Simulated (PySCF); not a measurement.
tert-butanol (C₄H₁₀O), singlet, geometry from GFN2-xTB.

Input for PySCF:
```python
from pyscf import gto, scf, dft

mol = gto.Mole()
mol.atom = '''
    C    -0.09595435   -1.37900221   -0.63235794
    C    -0.00858858    0.00214056    0.02848589
    C    -0.50866758    1.07957765   -0.94154145
    C     1.42871705    0.29720240    0.45618667
    O    -0.78289461    0.02189772    1.21917324
    H     0.54676794   -1.42221073   -1.50718596
    H     0.21686821   -2.14623198    0.07195239
    H    -1.11835375   -1.59064795   -0.94283205
    H    -0.48794541    2.05242328   -0.45605771
    H     0.12084258    1.11507526   -1.82626732
    H    -1.53138047    0.86979942   -1.25225042
    H     2.08967227    0.29979049   -0.40550846
    H     1.76209921   -0.45800822    1.16245756
    H     1.47267483    1.26612584    0.94563571
    H    -1.70112776   -0.16080754    0.99203142
'''
mol.basis = '6-31g**'
mol.verbose = 3
mol.build()

mf = dft.RKS(mol)
mf.xc = 'camb3lyp'
mf = mf.density_fit(auxbasis='def2-universal-jkfit')
mf.kernel()
```

Q: Predict the nuclear repulsion energy from PySCF with DF-CAMB3LYP/6-31G**.

A: 199.9133 Eh

Q: Estimate the HOMO-LUMO gap that DF-CAMB3LYP/6-31G** returns for this input.

A: 11.94 eV

Q: What is the computed total energy (DF-CAMB3LYP/6-31G**)?

A: -233.5562 Eh

Q: Estimate the Mulliken (on the basis functions themselves) charges in atom order that DF-CAMB3LYP/6-31G** returns for this input.

A: C1 -0.31, C2 0.26, C3 -0.31, C4 -0.30, O5 -0.54, H6 0.10, H7 0.11, H8 0.08, H9 0.11, H10 0.10, H11 0.08, H12 0.09, H13 0.11, H14 0.11, H15 0.30

Q: Estimate the dipole moment that DF-CAMB3LYP/6-31G** returns for this input.

A: 1.48 D

Q: What HOMO energy does DF-CAMB3LYP/6-31G** give?

A: -8.77 eV
